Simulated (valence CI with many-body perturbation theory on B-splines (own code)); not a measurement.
Results of a calculation; reference values are marked as such.
# Fr81+: input, log and results

Level of theory: valence CI with perturbative core correlation (CI+MBPT): four valence electrons over a frozen Dirac-Fock core [He], a basis of 9 s, 9 p, 4 d, 4 f, 2 g functions for each j, with the one-electron correlation potential Σ1 (screened to all orders), the two-electron term Σ2, the three-electron term Σ3, Breit, model QED; selected single and double excitations, second order for the rest, scaled by the run's own slope (own B-spline code, finite nucleus).

Command, and the settings that its task file holds:

```sh
python run_cv.py task.json out
```

```
atom Fr  Z=87  mass_number=223  rms_radius_fm=5.6951
core [He]
valence 2s2 2p2
avg = 1
basis = S
breit = 1
cap = 10000
capref = 1200
cscale = 1
de = 0.0
dress = 0
eps = 2e-08
extrap = 1
h = 0.27
hh = 1
l2 = 0
lcore = 6
maxit = 60
n2 = 5
natural = 1
nlev = 20
nno = [6, 6, 2, 3, 2]
nroot = 26
nsp = [3, 3, 2, 1, 0]
pt2 = 1
qed = 1
rpa = 1
s1 = 1
s2 = 1
s3 = 1
screen = 1
tol = 2e-05
whole = 1
```

It took 12 s on 1 thread of Intel(R) Xeon(R) Platinum 8175M CPU @ 2.50GHz (Skylake/Cascade Lake) (shared host).

Log. The first blocks belong to the next ion, which gives the ionisation energy. Fields: 2J, parity (1 odd), roots, reference size, generating configurations, candidates as configurations/state functions, variational space P, stored matrix elements, Davidson steps; e2 is the range of second-order energies in hartree. The first line gives the box (bohr), its intervals, the orbitals and the steps of their self-consistent field. Window is the range of levels sought, series limit the energy at which the first omitted orbital would enter, core excitation an estimate of the first excitation out of the core, left out the lowest levels not solved, and shifts from estimates the range by which levels moved from their first estimate, all in cm⁻¹.

```
rmax 0.7 intervals 51 orbitals 47 references ['2s2 2p2', '2s 2p3', '2p4'] scf 2 t 0.5
2J=1 par=1 roots 2 ref 40 generators 2 cand 1098/1566 P 659/999 nnz 0 it 0
2J=1 par=1 roots 2 ref 40 generators 2 cand 471/607 P 849/1295 nnz 0 it 0
   second order: generators 2 cand 281/311 e2 -0.00000 -0.00000
reference levels 448, estimated 172, window 124266064 1/cm; series limit 186489290, core excitation 681518717
2J=0 par=0 roots 7 ref 28 generators 8 cand 2956/4442 P 2480/3537 nnz 8.6e+05 it 4
2J=0 par=0 roots 7 ref 28 generators 10 cand 2608/3988 P 3495/5028 nnz 1.7e+06 it 5
   second order: generators 13 cand 3349/5340 e2 -0.00001 -0.00000
2J=2 par=0 roots 5 ref 58 generators 5 cand 4238/11557 P 1322/3577 nnz 1.2e+06 it 4
2J=2 par=0 roots 5 ref 58 generators 9 cand 5996/19025 P 3279/9884 nnz 7.7e+06 it 5
   second order: generators 11 cand 4455/15142 e2 -0.00001 -0.00000
2J=4 par=0 roots 5 ref 64 generators 5 cand 3139/10913 P 1248/3588 nnz 1.4e+06 it 5
2J=4 par=0 roots 5 ref 64 generators 7 cand 4202/18274 P 2907/9621 nnz 8.9e+06 it 5
   second order: generators 9 cand 4597/19341 e2 -0.00002 -0.00000
2J=4 par=1 roots 5 ref 67 generators 4 cand 3086/10821 P 1171/3586 nnz 1.5e+06 it 4
2J=4 par=1 roots 5 ref 67 generators 5 cand 3292/13569 P 2667/9321 nnz 8.8e+06 it 5
   second order: generators 7 cand 3911/15857 e2 -0.00002 -0.00000
2J=2 par=1 roots 7 ref 62 generators 6 cand 4199/11574 P 1382/3583 nnz 1.3e+06 it 4
2J=2 par=1 roots 7 ref 62 generators 10 cand 5979/19122 P 3461/10000 nnz 7.8e+06 it 5
   second order: generators 13 cand 4313/15115 e2 -0.00003 -0.00000
2J=6 par=1 roots 2 ref 47 generators 2 cand 2748/11440 P 1204/3561 nnz 1.3e+06 it 4
2J=6 par=1 roots 2 ref 47 generators 3 cand 2950/15247 P 2424/8655 nnz 7.7e+06 it 5
   second order: generators 4 cand 2624/15600 e2 -0.00001 -0.00001
2J=0 par=1 roots 4 ref 24 generators 4 cand 2240/3034 P 2397/3532 nnz 8.7e+05 it 4
2J=0 par=1 roots 4 ref 24 generators 7 cand 2630/3946 P 3213/4773 nnz 1.6e+06 it 5
   second order: generators 9 cand 3098/4901 e2 -0.00001 -0.00000
left out: unestimated 180244777, estimated 135199996, shifts from estimates -5 to 105
operators 0.2
```

The Davidson iterations converged.

The last digits are not significant, and no measured levels were compared; by estimate large intervals hold to a few tenths of a per cent, small ones and those within an open d or f shell to about a per cent.

| Item | Value |
| --- | --- |
| Valence energy | -4102.056 hartree |
| Ionisation energy | 27083 eV (NIST: 27060 ± 160 eV (theoretical)) |
| Reference configurations for the orbitals | 2s2 2p2, 2s 2p3, 2p4 |
| Radial orbitals | 47 |
| Box radius | 0.7118 bohr |
| Largest variational space | 10000 |
| Lowest levels | (2s^2 2p1/2^2) J=0 0.0, (2s^2 2p1/2 2p3/2) J=1 3036.7, (2s^2 2p1/2 2p3/2) J=2 3067.8, (2s 2p1/2^2 2p3/2) J=2 3434.4, (2s 2p1/2^2 2p3/2) J=1 3538.7, (2s^2 2p3/2^2) J=2 6133.6, (2s^2 2p3/2^2) J=0 6198.6, (2s 2p1/2 2p3/2^2) J=2 [a] 6432.8, (2s 2p1/2 2p3/2^2) J=3 6501.2, (2s 2p1/2 2p3/2^2) J=0 6554.1, (2s 2p1/2 2p3/2^2) J=1 [a] 6592.2, (2s 2p1/2 2p3/2^2) J=1 [b] 6603.9, (2s 2p1/2 2p3/2^2) J=2 [b] 6611.4, (2p1/2^2 2p3/2^2) J=2 7023.1 eV |

Levels are named by their leading jj configuration (3d3/2^4 stands for four electrons in 3d with j = 3/2), which in mixed levels can hold well under half, so a name can repeat and another be missing. Letters in brackets count levels of one name in rising energy.
